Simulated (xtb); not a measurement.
Species: adamantane-like cage (HSi)3(ethylSi)O6 (charge 0, multiplicity 1).

Level of theory: xtb with GFN2-xTB.

```
xtb start.xyz --ohess tight --gfn 2 --chrg 0 --uhf 0 --iterations 400

# start.xyz
20

Si     0.391700     0.044300     0.307500
Si     0.386500    -1.929000    -1.652400
Si    -1.573200     0.032200    -1.662100
Si    -1.577500    -1.920800     0.305300
O      1.252900    -0.947200    -0.679300
O     -0.594200     0.902500    -0.684000
O     -0.603100    -0.937300     1.170400
O     -2.441600    -0.943500    -0.679700
O     -0.593100    -2.789600    -0.667300
O     -0.592000    -0.950600    -2.523000
H      1.211800    -2.756900    -2.473800
H     -2.395600     0.856900    -2.489800
H     -2.401100    -2.743400     1.133600
C      1.497200     1.087000     1.395200
C      1.085700     2.552100     1.433000
H      2.521300     1.007700     1.039700
H      1.482000     0.682600     2.404100
H      1.755800     3.122400     2.074000
H      1.112900     2.978300     0.434500
H      0.073500     2.652200     1.813900
```

Output:

```
[...]
       ...                                ...                  ...
        76                          1.2362213              33.6393
      -------------------------------------------------------------
                  HL-Gap            0.1986956 Eh            5.4068 eV
             Fermi-level           -0.3176940 Eh           -8.6449 eV

     #   Z          covCN         q      C6AA      α(0)
     1  14 Si       4.654     0.770    90.384    18.179
     2  14 Si       4.703     0.734    91.191    18.259
     3  14 Si       4.700     0.735    91.181    18.259
     4  14 Si       4.700     0.735    91.183    18.259
     5   8 O        1.539    -0.463    22.206     6.357
     6   8 O        1.539    -0.454    22.013     6.329
     7   8 O        1.539    -0.454    22.018     6.330
     8   8 O        1.539    -0.459    22.118     6.344
     9   8 O        1.539    -0.461    22.147     6.348
    10   8 O        1.539    -0.460    22.143     6.348
    11   1 H        0.926    -0.048     4.036     3.141
    12   1 H        0.926    -0.046     4.000     3.128
    13   1 H        0.926    -0.046     3.999     3.127
    14   6 C        3.704    -0.163    23.827     6.979
    15   6 C        3.775    -0.114    22.704     6.789
    16   1 H        0.925     0.036     2.498     2.472
    17   1 H        0.925     0.036     2.498     2.472
    18   1 H        0.925     0.045     2.378     2.411
    19   1 H        0.925     0.039     2.460     2.453
    20   1 H        0.925     0.038     2.476     2.461

 Mol. C6AA /au·bohr⁶  :       7856.317627
 Mol. C8AA /au·bohr⁸  :     293873.652606
 Mol. α(0) /au        :        146.444176

Wiberg/Mayer (AO) data.
largest (>0.10) Wiberg bond orders for each atom

 ---------------------------------------------------------------------------
     #   Z sym  total        # sym  WBO       # sym  WBO       # sym  WBO
 ---------------------------------------------------------------------------
     1  14 Si   3.850 --     6 O    1.045     7 O    1.045     5 O    1.024
                            14 C    0.819
     2  14 Si   3.963 --     5 O    1.052     9 O    1.044    10 O    1.044
                            11 H    0.859
     3  14 Si   3.962 --    10 O    1.046     8 O    1.045     6 O    1.044
                            12 H    0.859
     4  14 Si   3.962 --     9 O    1.046     8 O    1.046     7 O    1.044
                            13 H    0.859
     5   8 O    2.282 --     2 Si   1.052     1 Si   1.024
     6   8 O    2.293 --     1 Si   1.045     3 Si   1.044
     7   8 O    2.292 --     1 Si   1.045     4 Si   1.044
     8   8 O    2.286 --     4 Si   1.046     3 Si   1.045
     9   8 O    2.284 --     4 Si   1.046     2 Si   1.044
    10   8 O    2.285 --     3 Si   1.046     2 Si   1.044
    11   1 H    0.997 --     2 Si   0.859
    12   1 H    0.997 --     3 Si   0.859
    13   1 H    0.997 --     4 Si   0.859
    14   6 C    3.990 --    15 C    1.041    16 H    0.993    17 H    0.992
                             1 Si   0.819
    15   6 C    3.994 --    14 C    1.041    20 H    0.993    19 H    0.993
                            18 H    0.985
    16   1 H    0.999 --    14 C    0.993
    17   1 H    0.999 --    14 C    0.992
    18   1 H    0.998 --    15 C    0.985
    19   1 H    0.998 --    15 C    0.993
    20   1 H    0.999 --    15 C    0.993
 ---------------------------------------------------------------------------

Topologies differ in total number of bonds
Writing topology from bond orders to xtbtopo.mol

molecular dipole:
                 x           y           z       tot (Debye)
 q only:       -0.064       0.021       0.006
   full:        0.072       0.133       0.105       0.467
molecular quadrupole (traceless):
                xx          xy          yy          xz          yz          zz
 q only:       -0.263      -0.135       0.210      -0.132       0.037       0.053
  q+dip:        0.232      -0.082      -0.446      -0.156      -1.018       0.214
   full:        0.056       0.682      -0.021       0.548       0.293      -0.034

           -------------------------------------------------
          |                Geometry Summary                 |
           -------------------------------------------------

      molecular mass/u    :      240.4234222
   center of mass at/Å    :       -0.3448481      -0.5921232      -0.4660000
  moments of inertia/u·Å² :        0.4796114E+03   0.8675585E+03   0.8804827E+03
rotational constants/cm⁻¹ :        0.3514852E-01   0.1943112E-01   0.1914590E-01

 * 22 selected distances

     #   Z          #   Z                                           value/Å
     1  14 Si       5   8 O                                       1.6422056
     2  14 Si       5   8 O                                       1.6313586
     1  14 Si       6   8 O                                       1.6417625
     3  14 Si       6   8 O                                       1.6334236
     1  14 Si       7   8 O                                       1.6418487
     4  14 Si       7   8 O                                       1.6334889
     3  14 Si       8   8 O                                       1.6344857
     4  14 Si       8   8 O                                       1.6344136
     2  14 Si       9   8 O                                       1.6344627
     4  14 Si       9   8 O                                       1.6339419
     2  14 Si      10   8 O                                       1.6345449
     3  14 Si      10   8 O                                       1.6339410
     2  14 Si      11   1 H                                       1.4277855
     3  14 Si      12   1 H                                       1.4280295
     4  14 Si      13   1 H                                       1.4280072
     1  14 Si      14   6 C                                       1.8666649 (max)
    14   6 C       15   6 C                                       1.5218216
    14   6 C       16   1 H                                       1.0866890
    14   6 C       17   1 H                                       1.0867022
    15   6 C       18   1 H                                       1.0885282
    15   6 C       19   1 H                                       1.0859852 (min)
    15   6 C       20   1 H                                       1.0860750

 * 5 distinct bonds (by element types)

   Z      Z             #   av. dist./Å        max./Å        min./Å
   1 H    6 C           5     1.0867959     1.0885282     1.0859852
   6 C    6 C           1     1.5218216     1.5218216     1.5218216
   1 H   14 Si          3     1.4279407     1.4280295     1.4277855
   6 C   14 Si          1     1.8666649     1.8666649     1.8666649
   8 O   14 Si         12     1.6358231     1.6422056     1.6313586

           -------------------------------------------------
          |               Frequency Printout                |
           -------------------------------------------------
 projected vibrational frequencies (cm⁻¹)
eigval :       -0.00    -0.00    -0.00     0.00     0.00     0.00
eigval :       31.39    83.60   120.67   222.57   232.68   253.72
eigval :      260.59   260.72   268.67   276.72   336.61   343.56
eigval :      349.24   414.10   428.44   434.17   496.76   522.65
eigval :      529.11   529.32   541.24   541.62   542.98   675.35
eigval :      708.62   743.23   765.19   777.11   808.55   810.98
eigval :      825.56   827.44   831.31   839.80   977.00   979.82
eigval :      982.16   992.79  1033.38  1090.19  1235.90  1304.79
eigval :     1412.05  1478.40  1502.06  1506.61  2588.51  2589.50
eigval :     2592.19  3014.81  3017.74  3030.19  3048.71  3052.79
 reduced masses (amu)
   1: 15.81   2: 20.17   3: 20.07   4: 21.67   5: 21.42   6: 15.96   7: 10.44   8: 14.22
   9: 10.17  10: 13.56  11:  5.96  12: 16.69  13: 20.30  14: 20.27  15: 15.27  16: 17.86
  17: 17.70  18: 20.80  19: 20.05  20: 16.70  21: 19.29  22: 18.98  23: 23.66  24:  6.04
  25:  5.15  26:  5.28  27:  3.42  28:  3.44  29:  5.32  30: 15.54  31:  7.98  32: 16.84
  33: 19.80  34: 15.95  35: 21.40  36: 20.25  37: 18.15  38: 18.28  39: 19.39  40: 17.53
  41: 15.82  42: 18.55  43: 18.86  44:  6.05  45:  4.55  46:  9.53  47:  3.36  48:  5.44
  49:  3.01  50:  1.88  51:  1.53  52:  1.59  53:  1.88  54:  1.89  55:  1.92  56:  1.98
  57:  1.76  58:  1.53  59:  1.95  60:  1.44
Molecule has no symmetry elements
It seems to be the C1 point group
 IR intensities (km·mol⁻¹)
   1:  0.01   2:  0.00   3:  0.00   4:  0.00   5:  0.00   6:  0.01   7:  0.00   8:  0.07
   9:  0.00  10:  8.45  11:  0.13  12:  0.00  13:  0.00  14:  0.01  15:  0.03  16: 23.14
  17: 69.88  18:112.15  19: 97.15  20:  1.23  21:  2.30  22:  1.11  23:  4.03  24:  0.06
  25: 18.10  26: 19.12  27: 68.29  28: 70.55  29:132.10  30: 16.15  31:  4.38  32:185.28
  33:190.37  34:204.41  35:  5.87  36:  0.02  37:  6.10  38:  8.13  39: 40.65  40:  0.07
  41:677.40  42:936.81  43:******  44:255.55  45: 47.28  46: 12.25  47:  6.95  48: 16.95
  49:  0.51  50:  4.25  51:  3.22  52:  4.46  53:281.03  54:249.38  55:110.06  56: 23.38
  57: 45.24  58: 18.64  59: 43.64  60: 23.86
 Raman intensities (Ä⁴*amu⁻¹)
   1:  0.00   2:  0.00   3:  0.00   4:  0.00   5:  0.00   6:  0.00   7:  0.00   8:  0.00
   9:  0.00  10:  0.00  11:  0.00  12:  0.00  13:  0.00  14:  0.00  15:  0.00  16:  0.00
  17:  0.00  18:  0.00  19:  0.00  20:  0.00  21:  0.00  22:  0.00  23:  0.00  24:  0.00
  25:  0.00  26:  0.00  27:  0.00  28:  0.00  29:  0.00  30:  0.00  31:  0.00  32:  0.00
  33:  0.00  34:  0.00  35:  0.00  36:  0.00  37:  0.00  38:  0.00  39:  0.00  40:  0.00
  41:  0.00  42:  0.00  43:  0.00  44:  0.00  45:  0.00  46:  0.00  47:  0.00  48:  0.00
  49:  0.00  50:  0.00  51:  0.00  52:  0.00  53:  0.00  54:  0.00  55:  0.00  56:  0.00
  57:  0.00  58:  0.00  59:  0.00  60:  0.00
 output can be read by thermo (or use thermo option).
 writing <g98.out> molden fake output.
 recommended (thermochemical) frequency scaling factor: 1.0
           -------------------------------------------------
          |             Thermodynamic Functions             |
           -------------------------------------------------

c1  symmetry found (for desy threshold:  0.10E+00) used in thermo

          ...................................................
          :                      SETUP                      :
          :.................................................:
          :  # frequencies                          54      :
          :  # imaginary freq.                       0      :
          :  linear?                             false      :
          :  only rotor calc.                    false      :
          :  symmetry                               c1      :
          :  rotational number                       1      :
          :  scaling factor                  1.0000000      :
          :  rotor cutoff                   50.0000000 cm⁻¹ :
          :  imag. cutoff                  -20.0000000 cm⁻¹ :
          :.................................................:

    mode    ω/cm⁻¹     T·S(HO)/kcal·mol⁻¹    T·S(FR)/kcal·mol⁻¹   T·S(vib)
   ------------------------------------------------------------------------
       1     31.39    -1.71130 ( 13.44%)    -1.19427 ( 86.56%)    -1.26377
       2     83.60    -1.13434 ( 88.65%)    -0.90421 ( 11.35%)    -1.10823
       3    120.67    -0.92117 ( 97.14%)    -0.79549 (  2.86%)    -0.91757
       4    222.57    -0.57784 ( 99.75%)    -0.61417 (  0.25%)    -0.57794
       5    232.68    -0.55400 ( 99.79%)    -0.60100 (  0.21%)    -0.55410
       6    253.72    -0.50822 ( 99.85%)    -0.57536 (  0.15%)    -0.50832
       7    260.59    -0.49427 ( 99.86%)    -0.56745 (  0.14%)    -0.49437
       8    260.72    -0.49402 ( 99.86%)    -0.56730 (  0.14%)    -0.49411
       9    268.67    -0.47846 ( 99.88%)    -0.55841 (  0.12%)    -0.47856
      10    276.72    -0.46327 ( 99.89%)    -0.54966 (  0.11%)    -0.46337
   ------------------------------------------------------------------------

   temp. (K)  partition function   enthalpy   heat capacity  entropy
                                   cal/mol     cal/K/mol   cal/K/mol   J/K/mol
 298.15  VIB  0.391E+04             6461.077     44.866     36.510
         ROT  0.146E+07              888.752      2.981     31.191
         INT  0.572E+10             7349.829     47.846     67.701
         TR   0.361E+28             1481.254      4.968     42.314
         TOT                        8831.0833    52.8146   110.0148   460.3019

       T/K    H(0)-H(T)+PV         H(T)/Eh          T*S/Eh         G(T)/Eh
   ------------------------------------------------------------------------
    298.15    0.140732E-01    0.137240E+00    0.522716E-01    0.849682E-01
   ------------------------------------------------------------------------

         :::::::::::::::::::::::::::::::::::::::::::::::::::::
         ::                  THERMODYNAMIC                  ::
         :::::::::::::::::::::::::::::::::::::::::::::::::::::
         :: total free energy         -40.236598142647 Eh   ::
         ::.................................................::
         :: total energy              -40.321566367631 Eh   ::
         :: zero point energy           0.123166580817 Eh   ::
         :: G(RRHO) w/o ZPVE           -0.038198355833 Eh   ::
         :: G(RRHO) contrib.            0.084968224984 Eh   ::
         :::::::::::::::::::::::::::::::::::::::::::::::::::::

optimized geometry written to: xtbopt.xyz

           -------------------------------------------------
          | TOTAL ENERGY              -40.321566367631 Eh   |
          | TOTAL ENTHALPY            -40.184326559775 Eh   |
          | TOTAL FREE ENERGY         -40.236598142647 Eh   |
          | GRADIENT NORM               0.000086990471 Eh/α |
          | HOMO-LUMO GAP               5.406783202326 eV   |
           -------------------------------------------------

------------------------------------------------------------------------
```

Cost: roughly 8 core-seconds.
